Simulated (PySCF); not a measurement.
**Cost of excited-state runs on 4-mercaptobutyric acid (O=C(O)CCCS, C4H8O2S)**

Geometry (Å), atoms numbered from 1 in this order:
```xyz
15

O    -1.9087    0.7545    0.5741
C    -1.6949    0.1059   -0.4185
O    -2.5690    0.0357   -1.4302
C    -0.4591   -0.7062   -0.6896
C     0.5458   -0.6815    0.4482
C     1.2291    0.6641    0.6542
S     2.1463    1.2911   -0.7881
H    -3.3251    0.5879   -1.1778
H    -0.7832   -1.7325   -0.9251
H    -0.0021   -0.3163   -1.6157
H     1.3092   -1.4556    0.2644
H     0.0406   -0.9521    1.3903
H     0.4757    1.4376    0.8647
H     1.9034    0.6270    1.5224
H     3.0715    0.3064   -0.8291
```

PySCF with density fitting, on 1 thread of an Arm Neoverse V2, shared host. Command: `OMP_NUM_THREADS=1 python excited_run.py task.json out`

Problem. How long does each of these runs take, and how much memory?
- first hyperpolarisability, CAM-B3LYP/aug-cc-pVDZ; usual settings
- excited states, CAM-B3LYP/def2-TZVP; Tamm-Dancoff; spin-orbit couplings; 6 states; 5 triplets; quadratic response for 4 states; IEF-PCM acetonitrile
- excited states, CAM-B3LYP/def2-TZVP; Tamm-Dancoff; spin-orbit couplings; 6 states; 5 triplets; quadratic response for 4 states
- excited states, CAM-B3LYP/aug-cc-pVDZ; two-photon moments; 8 states; quadratic response for 6 states; 0 triplets

Solution. 
| run | level | basis functions | wall time | peak memory (GiB) |
| --- | --- | --- | --- | --- |
| first hyperpolarisability | CAM-B3LYP/aug-cc-pVDZ | 237 | 55 s | 0.94 |
| excited states | CAM-B3LYP/def2-TZVP | 271 | 71 s | 1.2 |
| excited states | CAM-B3LYP/def2-TZVP | 271 | 70 s | 1.1 |
| excited states | CAM-B3LYP/aug-cc-pVDZ | 237 | 70 s | 1 |

Times from a shared host are rough.
